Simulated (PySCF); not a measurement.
Positional isomers: azulene boryl. All species are isolated molecules in the gas phase. One relaxed conformer stands for each flexible species; it need not be the lowest. Strings in code marks are SMILES. All members: neutral, multiplicity 1. Level: ωB97X-D3(BJ)/def2-TZVP // PBE0-D3(BJ)/def2-SVP (PySCF), beside PBE-D3(BJ)/def2-TZVP // PBE0-D3(BJ)/def2-SVP (PySCF) at the same geometries. Delta-SCF ions had no search for a lower state.  The removal energy is E(N − 1 electrons) − E(N electrons) at the parent's geometry.

```csv
species,"vertical ionisation energy (Delta-SCF), PBE (eV)","vertical ionisation energy (Delta-SCF), ωB97X-D3(BJ) (eV)"
`Bc1ccccc2cccc1-2` (H–B–C–C torsion 0°),7.49,7.38
`Bc1cc2cccccc-2c1` (H–B–C–C torsion 0°),7.52,withheld
`Bc1ccc2cccc-2cc1` (H–B–C–C torsion 0°),7.54,7.43
`Bc1cccc2cccc-2c1` (H–B–C–C torsion 0°),7.68,7.55
`Bc1ccc2cccccc1-2` (H–B–C–C torsion 0°),7.77,7.66
```

Problem. Fit y = a + b·x, y being the vertical ionisation energy (Delta-SCF) at the first level, to the 4 complete rows by least squares, with x = the PBE value in eV. Give a, b and the rms residual, and predict the withheld value.

Solution. Means of the 4 rows: x̄ = 7.62, ȳ = 7.505 eV. Σ(x − x̄)² = 0.0494 and Σ(x − x̄)(y − ȳ) = 0.0482, so b = 0.976 and a = ȳ − b·x̄ = 0.068 eV. The rms residual is 0.008 eV. At x = 7.52 the line gives 7.41 eV. The run for `Bc1cc2cccccc-2c1` (H–B–C–C torsion 0°) gave 7.41 eV, so the line is off by 0.00 eV, within twice the rms residual.

Codes: PySCF.
